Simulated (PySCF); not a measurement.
C₇H₁₄Ge.
Structure used (PBE0-D3(BJ)/def2-SVP), in Å, numbered top down from 1:
```
atom  x, y, z in Å
C1     3.480    1.097   -0.554
C2     3.079   -0.145   -0.265
C3     2.015   -0.512    0.710
Ge4    0.334   -0.961   -0.215
C5    -1.345   -1.102    0.821
C6    -2.021   -0.204   -0.251
C7    -3.128    0.705    0.254
C8    -0.796    0.512   -0.882
H9     3.058    1.967   -0.040
H10    4.245    1.286   -1.310
H11    3.535   -0.980   -0.814
H12    1.795    0.317    1.401
H13    2.304   -1.389    1.312
H14    0.572   -2.107   -1.225
H15   -1.239   -0.566    1.779
H16   -1.825   -2.071    1.014
H17   -2.443   -0.874   -1.021
H18   -2.742    1.394    1.024
H19   -3.950    0.127    0.704
H20   -3.549    1.316   -0.560
H21   -0.551    1.438   -0.336
H22   -0.870    0.748   -1.953
```

Level: PBE0/pcSseg-1 in PySCF, non-relativistic, on one gas-phase PBE0-D3(BJ)/def2-SVP geometry that isn't relaxed in the solvent. The solvent is an IEF-PCM continuum (van der Waals radii × 1.2). Only the electrostatic response of the medium enters. Spin–orbit coupling is left out although an atom past zinc is present.

Gas phase at PBE0/pcSseg-1: HOMO -6.87 eV, LUMO 0.21 eV, dipole 0.41 D.

What does the continuum do to the energy, the frontier levels and the dipole at PBE0/pcSseg-1 in acetone?

| solvent | ε | E(solvent) − E(gas) (kcal/mol) | polarisation term (kcal/mol) | distortion of the solute (kcal/mol) | HOMO (eV) | LUMO (eV) | dipole (D) |
| --- | --- | --- | --- | --- | --- | --- | --- |
| acetone | 20.49 | -2.02 | -2.20 | 0.18 | -6.83 | 0.23 | 0.69 |

The polarisation term is half the interaction of the solute with the surface charges that it induces; the rest is the cost of distorting the solute's density. The sum is the electrostatic part of solvation alone.

Which Hirshfeld charges (PBE0/pcSseg-1) respond most in acetone (means over atoms taken as equivalent)?

```json
{"atoms": "C1", "environment": "terminal =CH2 carbon", "gas (e)": "-0.115", "solvent (e)": "-0.126", "change": "-0.011"}
{"atoms": "H12/H13", "environment": "methylene hydrogen", "gas (e)": "+0.042", "solvent (e)": "+0.047", "change": "+0.005"}
{"atoms": "H14", "environment": "Ge–H hydrogen", "gas (e)": "-0.078", "solvent (e)": "-0.083", "change": "-0.005"}
{"atoms": "H11", "environment": "vinylic hydrogen", "gas (e)": "+0.043", "solvent (e)": "+0.046", "change": "+0.003"}
{"atoms": "C2", "environment": "alkene CH carbon", "gas (e)": "-0.043", "solvent (e)": "-0.046", "change": "-0.003"}
{"atoms": "H15/H21", "environment": "methylene hydrogen", "gas (e)": "+0.030", "solvent (e)": "+0.033", "change": "+0.003"}
{"atoms": "C7", "environment": "methyl carbon", "gas (e)": "-0.118", "solvent (e)": "-0.120", "change": "-0.002"}
{"atoms": "H9", "environment": "vinylic hydrogen", "gas (e)": "+0.041", "solvent (e)": "+0.043", "change": "+0.002"}
{"atoms": "H17", "environment": "methine hydrogen", "gas (e)": "+0.035", "solvent (e)": "+0.036", "change": "+0.001"}
{"atoms": "C5/C8", "environment": "sp3 carbon bound to germanium", "gas (e)": "-0.160", "solvent (e)": "-0.161", "change": "-0.001"}
{"atoms": "H18/H19/H20", "environment": "methyl hydrogen", "gas (e)": "+0.037", "solvent (e)": "+0.038", "change": "+0.001"}
{"atoms": "H16/H22", "environment": "methylene hydrogen", "gas (e)": "+0.031", "solvent (e)": "+0.030", "change": "-0.001"}
```

Of two timed runs behind this (PBE0/pcSseg-1 NMR shielding; inputs of 22 atoms), the shorter needed 95 s of wall time and the longer 99 s, on one thread of Arm Neoverse N1. The hosts were shared with other jobs.
